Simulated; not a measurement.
Q: Excited configurations of Ra LXXIII: one electron is placed in a higher orbital outside [Ne] 3s2 3p3. The ground configuration is [Ne] 3s2 3p4. Calculated with a radial shooting solver on a logarithmic mesh with Libxc functionals: Dirac Kohn-Sham, LDA (Slater exchange, Perdew-Wang correlation), spin-unpolarised, spherical densities, finite nucleus; open shells are shared between the two j in proportion to 2j + 1; Fermi nuclear charge, rms radius 5.7211 fm. Excitation = E - E(ground); binding = E(ion) - E, where the ion is the core of charge +73; n* = 73/sqrt(2 binding) in atomic units. These energies are relativistic, and a one-electron ion of charge +73 with no core already has n* below n in this formula (Dirac formula, point nucleus, mean over j: 4d 3.969, 4f 3.986, 5p 4.922, 6s 5.864, 6d 5.960, 6f 5.977, 7d 6.958, 7f 6.974). The quantum defect is therefore taken as that value minus n*, so that it holds no relativistic shift of the bare ion. Eigenvalue and <r> are those of j = l + 1/2.

| outer orbital | excitation (eV) | binding (eV) | n* | quantum defect | eigenvalue (eV) | <r> (bohr) |
|---|---|---|---|---|---|---|
| 4d | 4559.3 | 4780.3 | 3.895 | 0.075 | -4709.6 | 0.2720 |
| 4f | 4703.9 | 4635.8 | 3.955 | 0.031 | -4574.6 | 0.2387 |
| 5p | 6169.6 | 3170.0 | 4.782 | 0.139 | -3093.7 | 0.4638 |
| 6s | 7079.5 | 2260.2 | 5.664 | 0.201 | -2245.9 | 0.6580 |
| 6d | 7247.4 | 2092.3 | 5.887 | 0.074 | -2069.1 | 0.6730 |
| 6f | 7287.1 | 2052.6 | 5.943 | 0.034 | -2033.6 | 0.6437 |
| 7d | 7809.6 | 1530.1 | 6.884 | 0.074 | -1514.5 | 0.9350 |

Estimate the row for 7f.

A: excitation (eV) 7834.1; binding (eV) 1505.6; n* 6.940; quantum defect 0.035; eigenvalue (eV) -1492.7; <r> (bohr) 0.9076. The Delta-SCF ionisation energy is 9339.7 eV (NIST Atomic Spectra Database: 9040 eV, theoretical). Self-interaction in the functional shifts the binding energies and quantum defects, so they are the method's values and not measured ones. Spin polarisation and multiplet splitting are left out, so open shells lie too high by an amount that depends on their filling. Sharing an open shell by 2j + 1 raises it above the true ground level by a part of the spin-orbit splitting, which enters the differences from NIST.

Beside tabulated values, note that spin-unpolarised runs miss the spin-polarisation part of the exchange energy of open shells.

Timing: 10 timed runs behind this took 0.04 to 0.05 s of wall time each (median 0.05 s), on one thread (processor not recorded).
